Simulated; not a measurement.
The same path of CH3Cl2In + H2 (9 atoms, charge 0, multiplicity 1) was run twice with different band settings. Lost on the way: In1–C2, H8–H9. Made: In1–H8, C2–H9.

All numbers below come from RKS PBE-D4/def2-SVP.

Relaxed end points:

```xyz
9
Properties=species:S:1:pos:R:3
In 0.057 0.092 0.394
C 0.050 0.398 2.528
H -0.893 -0.004 2.940
H 0.925 -0.121 2.960
H 0.120 1.484 2.724
Cl 2.025 -0.022 -0.923
Cl -1.895 -0.063 -0.947
H -0.714 -2.544 0.476
H -0.147 -2.686 0.979
```

```xyz
9
Properties=species:S:1:pos:R:3
In -0.190 -0.811 -0.396
C 0.060 -0.223 2.607
H -0.880 0.185 2.186
H 0.138 0.113 3.659
H 0.938 0.167 2.054
Cl 1.760 0.445 -0.864
Cl -2.153 0.500 -0.558
H -0.195 -2.511 -0.152
H 0.049 -1.331 2.594
```

Common settings: movable images 7; climbing image yes; spring 5.0 eV/Å²; start path through a guess of the saddle point; force threshold 0.05 eV/Å; iteration limit 60; end points relaxed.

| run | optimiser |
| --- | --- |
| 1 | quadratic models (default) |
| 2 | fire |

Q: What does each run give, and how far can it be trusted?

A: Run 1: converged after 29 iterations, highest image 1.917 eV above the first end. Neighbouring images differ by up to 1.8 eV, so the band resolves the path poorly. A vibrational analysis at the climbing image gives one clearly imaginary mode, 1673i cm⁻¹: a first-order saddle point.
Run 2: converged after 55 iterations, highest image 1.940 eV above the first end. Neighbouring images differ by up to 1.8 eV, so the band resolves the path poorly. The order of the stationary point at the top wasn't checked.
The orbitals stay closed-shell, which can raise the energy where a bond breaks towards radicals; this wasn't checked here.

Wall times: PBE-D4/def2-SVP relaxation (2 runs, 9 atoms), 45 to 52 s each; PBE-D4/def2-SVP vibrational analysis, 69 s; PBE-D4/def2-SVP path search (2 runs, 9 atoms), 6.4 to 11 min each. They ran on 2 threads of Arm Neoverse V1. Launch command: `dft run input.yaml --threads 2 --pin off --max-ram 3072MiB --backend cpu --events-out ev --progress --plain --runs-dir out`. The times give a sense of scale, and aren't a controlled comparison. The hosts were shared, so the times are rough. The program was a development build.
